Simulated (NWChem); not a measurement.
```tsv
	SMILES	formula	geometry optimised at
A	[GeH3][I]	GeH3I	PBE0/def2-SVP
B	[Cl][GeH3]	GeH3Cl	PBE0/def2-SVP
C	[F][GeH3]	GeH3F	PBE0/def2-SVP
D	[GeH4]	GeH4	PBE0/def2-SVP
```

Q: Rank by lowest singlet excitation energy, lowest first, as NWChem gives it at CAM-B3LYP/def2-SVPD, TDA; def2 core potentials past Kr.

A: A (5.09 eV), B (6.88 eV), C (7.86 eV), D (8.79 eV)
